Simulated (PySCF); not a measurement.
C2H10BN, charge -1, doublet, at the geometry of the source list (a state made from the parent by changing its charge; the spin is typed, not shown lowest) (in this run its highest filled SCF level lies above zero, so its values depend strongly on the basis, on diffuse functions most of all). Base run: HF/3-21G in PySCF.

PySCF was given this input:
```python
from pyscf import gto, scf

mol = gto.M(
    atom='''
B     1.25460000    0.28220000    0.81690000
H     1.84900000   -0.72330000    1.06550000
H     1.76290000    0.91750000   -0.05490000
H     1.03460000    0.93010000    1.79660000
C    -0.10710000   -1.14110000   -0.83750000
N    -0.21740000   -0.18940000    0.25800000
C    -1.03850000    0.95350000   -0.11320000
H    -1.08970000   -1.47870000   -1.18160000
H     0.41760000   -0.66330000   -1.66360000
H     0.47850000   -1.99910000   -0.51580000
H    -0.63880000   -0.65320000    1.05850000
H    -2.04080000    0.64840000   -0.42920000
H    -0.55050000    1.48220000   -0.93080000
H    -1.11440000    1.63410000    0.73130000
''',
    basis='3-21g',
    charge=-1,
    spin=1,
    verbose=4,
)

mf = scf.UHF(mol)
mf.kernel()
mo_i, mo_e, stable_i, stable_e = mf.stability(internal=True, external=True, return_status=True, nroots=6, tol=1e-6)
print('internally stable:', stable_i, ' externally stable:', stable_e)
if not stable_i:
    umf = mf.copy()
    umf.scf_summary = {}
    umf.kernel(umf.make_rdm1(mo_i, mf.mo_occ))
```

The bond that is stretched is that between atoms 13 and 7. A test that says stable can miss a lower solution.

Each row names what was changed in the base input (with any setting that the change needs).

```
change       ΔE vs base (eV)  <S^2>  stability test says        outcome
-----------  ---------------  -----  -------------------  -------------
base                    0.00  0.754               stable      converged
bond × 1.25             0.32  0.756               stable      converged
bond × 1.5             -0.29  0.758               stable      converged
bond × 1.8             -0.54  0.762               stable      converged
bond × 2.2             -0.48  0.762               stable      converged
bond × 3.0                 -      -                    -  not converged
```

On stretching, the SCF can end on different states; <S^2> shows the spin contamination of each.
